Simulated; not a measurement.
Vertical singlet–triplet gap (eV) of eight silicon and germanium compounds: PBE beside CAM-B3LYP, computed with an electronic-structure code for isolated molecules in the bases named; differences from unrounded values. The eight are the first of their class met in an unordered collection, after screening for sound electronic states; none was chosen by its value. Functionals give these values as differences of separate SCF runs (ΔSCF), EOM-CCSD as a root; each molecule has one DFT geometry for both levels.

```
molecule                                                                                                                       basis  CAM-B3LYP   PBE  difference
-------------------------------------------------------------------------------------------------------------------------  ---------  ---------  ----  ----------
Ge(OMe)(SiH3) (CH6GeOSi), SMILES [O](C)[Ge][SiH3] (connectivity only; charge and spin as stated), neutral, multiplicity 1  def2-SVPD       1.76  1.74       -0.02
1-hydroxysilylpropan-2-one (C3H8O2Si), SMILES CC(=O)C[SiH2]O                                                               def2-SVPD       4.06  3.93       -0.13
C2H8OSi3, SMILES C1[Si@H]([SiH3])[Si@@H](O)C=1                                                                             def2-SVPD       4.10  4.02       -0.09
CH7FO2Si2, SMILES O[Si](O)(F)C[SiH3]                                                                                       def2-SVPD       7.79  6.73       -1.07
C3H9FSi2, SMILES F[SiH2]C1([SiH3])CC1                                                                                      def2-SVPD       7.36  6.51       -0.85
CH7F2NSi2, SMILES NC([SiH2]F)[SiH2]F                                                                                       def2-SVPD       5.86  5.12       -0.74
CH8ClFSi3, SMILES C[Si@H](Cl)[Si@@H](F)[SiH3]                                                                              def2-SVPD       5.05  4.34       -0.71
CH10FNSi3, SMILES C[Si@H](N[SiH3])[SiH2]F                                                                                  def2-SVPD       5.35  4.47       -0.88
```

PBE lies below CAM-B3LYP in 8 and above it in 0 of the eight; the mean signed difference is -0.56 and the largest -1.07 eV.
